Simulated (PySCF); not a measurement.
## Radial density of Lr⁸⁰⁺ (lawrencium, charge +80)

UHF, [Ar] 3d5, high-spin 6S determinant. All numbers are calculated (PySCF 2.14, the spin-free X2C one-electron Hamiltonian (Gaussian nucleus), in an uncontracted even-tempered set (16 s from 29 bohr⁻², ratio 2.5; 13 p from 37 bohr⁻², ratio 2.5; 7 d from 37 bohr⁻², ratio 2.5; 4 f from 140 bohr⁻², ratio 2.7; 3 g from 210 bohr⁻², ratio 2.7)).

| r (bohr) | 4πr²ρ (e/bohr) | 4πr²(ρα − ρβ) |
| --- | --- | --- |
| 0.0158 | 131.7 | 0.2528 |
| 0.0266 | 182.3 | 2.3732 |
| 0.0447 | 173.6 | 14.3243 |
| 0.0752 | 112.8 | 42.1028 |
| 0.126 | 115.5 | 37.4299 |
| 0.213 | 14.54 | 4.5118 |
| 0.358 | 0.09402 | 0.0337 |

Densities and radii are taken from the X2C orbitals without a picture-change correction, which distorts them close to the nucleus.

Spin-orbit coupling, which splits the p, d and f shells strongly at this Z, is absent. Spin-orbit coupling is strong in this species (close to jj coupling), so the high-spin LS determinant is a model state, not a physical level.
